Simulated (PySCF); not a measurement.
The aim was a calculation of Ca (SMILES [Ca+]), charge +1, doublet with HF/6-31G in PySCF.

The PySCF input:
```python
from pyscf import gto, scf

mol = gto.M(
    atom='''
Ca    0.00000000    0.00000000    0.00000000
''',
    basis='6-31g',
    charge=2,
    spin=1,
    verbose=4,
)

mf = scf.UHF(mol)
mf.kernel()
```

The log (banner, timings and long lists left out):

```
Traceback (most recent call last):
  File "input.py", line 3, in <module>
  File "site-packages/pyscf/gto/mole.py", line 119, in M
  File "site-packages/pyscf/gto/mole.py", line 2604, in build
  File "site-packages/pyscf/gto/mole.py", line 2392, in nelec
RuntimeError: Electron number 18 and spin 1 are not consistent
Note mol.spin = 2S = Nalpha - Nbeta, not 2S+1
```

Task: Find the mistake and give the fix.

Result: The charge was typed as 2. The program stops before any SCF cycle: `RuntimeError: Electron number 18 and spin 1 are not consistent`. Mend: charge=1.
```diff
     basis='6-31g',
-    charge=2,
+    charge=1,
     spin=1,
```
The mended run converges to -676.51948 Eh.
